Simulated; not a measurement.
Results of a calculation; reference values are marked as such.
All-electron atom: Th36+ in [Kr] 4d10 4f8 (the NIST ground configuration). Level of theory: Dirac Kohn-Sham, PBE, spin-unpolarised, spherical densities, finite nucleus; open shells fill j = l - 1/2 first; Fermi nuclear charge, rms radius 5.7848 fm (a radial shooting solver on a logarithmic mesh with Libxc functionals).

Normalised radial functions P(r) = r R(r) (large component), r in bohr:

r           4p1/2   4f7/2    5p1/2
0.00156    0.0731  0.0000   0.0435
0.001773   0.0830  0.0000   0.0494
0.002015   0.0943  0.0000   0.0562
0.00229    0.1075  0.0000   0.0640
0.002603   0.1226  0.0000   0.0730
0.002958   0.1401  0.0000   0.0834
0.003362   0.1604  0.0000   0.0955
0.003821   0.1838  0.0000   0.1094
0.004378   0.2125  0.0000   0.1265
0.004976   0.2438  0.0000   0.1451
0.005656   0.2796  0.0000   0.1664
0.006428   0.3202  0.0001   0.1906
0.007306   0.3661  0.0001   0.2178
0.008303   0.4173  0.0002   0.2482
0.009437   0.4738  0.0003   0.2817
0.01073    0.5350  0.0004   0.3179
0.01219    0.5997  0.0007   0.3561
0.01385    0.6661  0.0011   0.3953
0.01575    0.7315  0.0017   0.4336
0.01804    0.7951  0.0028   0.4706
0.0205     0.8439  0.0045   0.4985
0.0233     0.8747  0.0070   0.5153
0.02649    0.8794  0.0109   0.5161
0.0301     0.8486  0.0167   0.4953
0.03421    0.7730  0.0256   0.4472
0.03889    0.6444  0.0386   0.3670
0.0442     0.4576  0.0577   0.2520
0.05023    0.2130  0.0851   0.1029
0.05709   -0.0810  0.1238  -0.0744
0.06541   -0.4260  0.1812  -0.2793
0.07434   -0.7485  0.2548  -0.4662
0.08449   -1.0257  0.3515  -0.6193
0.09603   -1.2082  0.4748  -0.7068
0.1091    -1.2472  0.6267  -0.6984
0.124     -1.1056  0.8062  -0.5730
0.141     -0.7700  1.0087  -0.3278
0.1602    -0.2618  1.2239   0.0133
0.1821     0.3596  1.4361   0.3970
0.207      1.0023  1.6248   0.7441
0.2352     1.5603  1.7668   0.9652
0.2695     1.9541  1.8414   0.9757
0.3063     2.0776  1.8223   0.7348
0.3482     1.9608  1.7109   0.2741
0.3957     1.6575  1.5158  -0.3195
0.4497     1.2562  1.2590  -0.9141
0.5111     0.8499  0.9724  -1.3702
0.5809     0.5092  0.6917  -1.5866
0.6603     0.2672  0.4480  -1.5363
0.7504     0.1210  0.2605  -1.2726
0.8529     0.0464  0.1336  -0.9042
0.9771     0.0136  0.0561  -0.5280
1.111      0.0035  0.0209  -0.2669
1.262      0.0007  0.0065  -0.1119
1.435      0.0001  0.0016  -0.0382
1.63       0.0000  0.0003  -0.0103
1.853      0.0000  0.0000  -0.0022

4p1/2: eigenvalue -2320.6 eV, 2 radial nodes at r = 0.0552, 0.169 bohr, <r> = 0.319 bohr, 90 % of the charge inside 0.460 bohr. 4f7/2: eigenvalue -1500.1 eV, 0 radial nodes, <r> = 0.332 bohr, 90 % of the charge inside 0.501 bohr. 5p1/2 (empty): eigenvalue -1206.5 eV, 3 radial nodes at r = 0.0542, 0.160, 0.370 bohr, <r> = 0.602 bohr, 90 % of the charge inside 0.841 bohr.

The run behind this took 0.11 s (wall time) on one thread (processor not recorded).
